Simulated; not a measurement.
All-electron atom: neutral lawrencium in [Rn] 5f14 7s2 7p1. All-electron calculation, Dirac Kohn-Sham, PBE, spin-unpolarised, spherical densities, point nucleus; open shells fill j = l - 1/2 first. Program: a radial shooting solver on a logarithmic mesh with Libxc functionals.

Radial electron density D(r) = 4 pi r^2 rho(r):

r (bohr),D(r) (e/bohr)
0.002621,114.3
0.003668,143.3
0.005132,165.6
0.007182,172.7
0.01005,162.5
0.01406,148.6
0.01968,157.2
0.02754,190.9
0.03853,203.1
0.05392,173.8
0.07546,179.2
0.1047,203.7
0.1466,151.5
0.2051,144.5
0.287,138.7
0.4016,68.18
0.562,57.05
0.7865,42.38
1.101,22.67
1.54,9.893
2.155,3.107
3.016,1.315
4.22,0.6749
5.905,0.2003
8.263,0.03114
11.56,0.002176

D(r) has 5 maxima, at r = 0.00690, 0.0353, 0.101, 0.243, 0.549 bohr, and minima at 0.0152, 0.0623, 0.175, 0.502 bohr, inside which lie 2.14, 10.72, 30.24, 64.18 electrons.

Run time: the run behind this took 0.24 s on one thread (processor not recorded).
